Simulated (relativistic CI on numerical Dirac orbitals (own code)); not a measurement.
Level scheme of Bk⁷⁰⁺

These numbers are calculated, not measured: Dirac-Coulomb-Breit CI, separate exchange-only KLI orbitals for each configuration, model QED (radiative potential, 1s self-energy scaled to tabulated hydrogen-like ionisation energies), unscaled Slater integrals (own radial code, finite nucleus).

Configuration list (outside the closed core [Ne]): 3s2 3p6 3d9, 3s2 3p5 3d10, 3s 3p6 3d10, 3s2 3p6 3d8 4s, 3s2 3p6 3d8 4p, 3s2 3p4 3d10 4s, 3s2 3p6 3d8 4d, 3s2 3p5 3d9 4s, 3s2 3p6 3d8 4f, 3s2 3p4 3d10 4p, 3s2 3p4 3d10 4d, 3s2 3p5 3d9 4p, 3s2 3p6 3d7 4s2, 3s 3p5 3d10 4s, 3s2 3p6 3d7 4s 4p, 3s2 3p5 3d9 4d. Levels of other configurations are missing.

```csv
No.,Configuration,Term,J,E (eV),%,Landé g,jj configuration (%)
41,3s2 3p6 3d8 4p,2P°,1/2,3701.06,60,1.004,3d5/2^4 4p3/2 (99)
42,3s2 3p6 3d8 4p,2P°,3/2,3702.53,52,1.203,3d5/2^4 4p3/2 (99)
43,3s2 3p6 3d8 4p,2P°,3/2,3730.22,55,1.324,3d5/2^4 4p3/2 (99)
44,3s2 3p6 3d8 4p,4G°,5/2,3730.89,47,0.762,3d3/2^2 3d5/2^6 4p1/2 (100)
45,3s2 3p6 3d8 4p,2D°,3/2,3738.14,42,0.817,3d3/2^2 3d5/2^6 4p1/2 (100)
46,3s2 3p6 3d8 4p,2P°,1/2,3769.06,56,0.649,3d3/2^2 3d5/2^6 4p1/2 (100)
47,3s2 3p5 3d9 4s,4F°,9/2,3850.53,99,1.311,3p3/2^3 3d5/2^5 4s (99)
48,3s2 3p5 3d9 4s,2F°,7/2,3857.50,73,1.145,3p3/2^3 3d5/2^5 4s (99)
49,3s2 3p5 3d9 4s,2D°,5/2,3868.11,49,1.337,3p3/2^3 3d5/2^5 4s (98)
50,3s2 3p5 3d9 4s,2D°,3/2,3870.28,52,1.018,3p3/2^3 3d5/2^5 4s (98)
51,3s2 3p5 3d9 4s,4D°,7/2,3889.99,73,1.333,3p3/2^3 3d5/2^5 4s (97)
52,3s2 3p6 3d8 4d,4P,5/2,3894.89,37,1.336,3d5/2^4 4d3/2 (97)
53,3s2 3p5 3d9 4s,2D°,5/2,3895.77,56,1.121,3p3/2^3 3d5/2^5 4s (97)
54,3s2 3p6 3d8 4d,4F,7/2,3900.11,30,1.196,3d5/2^4 4d3/2 (97)
55,3s2 3p6 3d8 4d,2H,11/2,3901.97,46,1.077,3d5/2^4 4d3/2 (100)
56,3s2 3p6 3d8 4d,4G,9/2,3905.15,31,1.123,3d5/2^4 4d3/2 (99)
57,3s2 3p5 3d9 4s,2P°,1/2,3907.68,77,0.830,3p3/2^3 3d5/2^5 4s (97)
58,3s2 3p5 3d9 4s,2P°,3/2,3907.69,62,1.395,3p3/2^3 3d5/2^5 4s (97)
59,3s2 3p6 3d8 4d,2D,3/2,3911.11,45,1.058,3d5/2^4 4d3/2 (97)
60,3s2 3p6 3d8 4d,2F,5/2,3912.78,39,1.063,3d5/2^4 4d3/2 (98)
61,3s2 3p6 3d8 4d,2G,7/2,3918.89,42,1.023,3d5/2^4 4d3/2 (100)
62,3s2 3p6 3d8 4d,2P,1/2,3919.75,35,1.524,3d5/2^4 4d3/2 (99)
63,3s2 3p6 3d8 4p,4G°,9/2,3925.69,68,1.150,3d3/2^3 3d5/2^5 4p3/2 (100)
64,3s2 3p6 3d8 4p,4D°,5/2,3926.43,46,1.103,3d3/2^3 3d5/2^5 4p3/2 (99)
65,3s2 3p6 3d8 4p,4F°,7/2,3928.54,57,1.137,3d3/2^3 3d5/2^5 4p3/2 (99)
66,3s2 3p6 3d8 4p,4D°,3/2,3928.77,47,0.934,3d3/2^3 3d5/2^5 4p3/2 (98)
67,3s2 3p6 3d8 4p,4P°,5/2,3938.62,43,1.250,3d3/2^3 3d5/2^5 4p3/2 (99)
68,3s2 3p6 3d8 4p,4D°,7/2,3940.10,44,1.180,3d3/2^3 3d5/2^5 4p3/2 (99)
69,3s2 3p6 3d8 4p,2D°,3/2,3942.35,35,1.055,3d3/2^3 3d5/2^5 4p3/2 (99)
70,3s2 3p6 3d8 4p,2H°,11/2,3942.85,83,1.103,3d3/2^3 3d5/2^5 4p3/2 (100)
71,3s2 3p6 3d8 4p,2P°,1/2,3944.07,43,0.752,3d3/2^3 3d5/2^5 4p3/2 (97)
72,3s2 3p6 3d8 4p,2F°,5/2,3945.61,78,0.906,3d3/2^3 3d5/2^5 4p3/2 (98)
73,3s2 3p6 3d8 4d,2D,3/2,3947.23,59,0.817,3d5/2^4 4d3/2 (98)
74,3s2 3p6 3d8 4p,2P°,1/2,3949.66,40,1.396,3d3/2^3 3d5/2^5 4p3/2 (99)
75,3s2 3p6 3d8 4p,2G°,7/2,3949.91,45,1.040,3d3/2^3 3d5/2^5 4p3/2 (99)
76,3s2 3p6 3d8 4p,4D°,5/2,3950.79,57,1.301,3d3/2^3 3d5/2^5 4p3/2 (99)
77,3s2 3p6 3d8 4p,2G°,9/2,3952.86,67,1.073,3d3/2^3 3d5/2^5 4p3/2 (100)
78,3s2 3p6 3d8 4p,4S°,3/2,3954.43,39,1.467,3d3/2^3 3d5/2^5 4p3/2 (98)
79,3s2 3p6 3d8 4d,4H,13/2,3989.64,83,1.188,3d5/2^4 4d5/2 (100)
80,3s2 3p6 3d8 4d,2P,3/2,3990.56,53,1.183,3d5/2^4 4d5/2 (99)
81,3s2 3p6 3d8 4d,2F,7/2,3991.04,52,1.177,3d5/2^4 4d5/2 (97)
82,3s2 3p6 3d8 4d,4G,11/2,3993.90,66,1.189,3d5/2^4 4d5/2 (100)
83,3s2 3p6 3d8 4d,4F,9/2,3997.88,47,1.185,3d5/2^4 4d5/2 (100)
84,3s2 3p6 3d8 4d,2D,5/2,4001.56,52,1.180,3d5/2^4 4d5/2 (99)
85,3s2 3p6 3d8 4d,2F,7/2,4005.91,53,1.183,3d5/2^4 4d5/2 (99)
```

Energies count from the lowest computed level; ° marks odd parity. Filled j subshells are mostly left out of the jj labels.

The mean weight of the leading LS term, summed over parents, in these 45 levels is 54 %, and that of the leading jj configuration (from the same eigenvectors) 99 %, so jj coupling describes them better and the LS labels are nominal.

At this charge energies of transitions that change n are usually good to better than 1 %, and those within a shell (Δn = 0) to a few per cent.

LS names give the leading component of a level, which can be under half, so a name can repeat, a term be missing and a line seem to break the LS rules.

Timing: the calculation behind this took 0.52 s of wall time on one thread (processor not recorded).
